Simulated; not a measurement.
`F/C=C1/BN1`, one more setting.

```yaml
crystal:
  periodic: [false, false, false]
  atoms:
    - {symbol: F, position_ang: [-0.561213, 0.503889, 2.172248]}
    - {symbol: C, position_ang: [0.157150, 0.894293, 1.091189]}
    - {symbol: C, position_ang: [0.150643, 0.191133, -0.019534]}
    - {symbol: B, position_ang: [0.359576, -0.364754, -1.406556]}
    - {symbol: N, position_ang: [-0.444788, -0.991758, -0.499845]}
    - {symbol: H, position_ang: [0.709121, 1.809147, 1.245667]}
    - {symbol: H, position_ang: [0.790784, -0.410309, -2.504382]}
    - {symbol: H, position_ang: [-1.069273, -1.688740, -0.134587]}
basis:
  gaussian: {orbitals: x2c-TZVPPall}
total_charge: 1
magnetization: {spin_polarized: true, initial_magnetization: 1}
hamiltonian: {xc: {name: B3LYP5}}
```

```sh
$ dft run in.yaml --threads 2 --pin off --events-out ev --progress --plain --max-ram 4352MiB
```

Output, abridged:

```
Functional definition: B3LYP5
1018 factors; their error is unknown
mean field evaluation 1: about -6989.3233 eV, gradient 5.2e1 eV
mean field evaluation 2: about -6981.1335 eV, gradient 6.9e1 eV
mean field evaluation 4: about -6999.1248 eV, gradient 5.0e0 eV
mean field evaluation 8: about -6999.2367 eV, gradient 2.5e-1 eV
mean field evaluation 16: about -6999.2433 eV, gradient 8.6e-4 eV
mean field -6999.24333097 eV, -257.2174481557 hartree, gradient 4.5e-5 eV, S^2 0.756578; 0 other end points of the search recorded, 0 dependent functions left out
reference -6999.24355213 eV, -257.2174562832 hartree; 18, 17 occupied and 179, 180 virtual orbitals, 1018 factors
Total energy: -6999.24355213 eV, -257.2174562832 hartree
Relativity: scalar
```

It took 4.1 s on 2 threads of an Intel Xeon Platinum 8488C on a shared host, with 0.47 GiB of host memory at the peak.
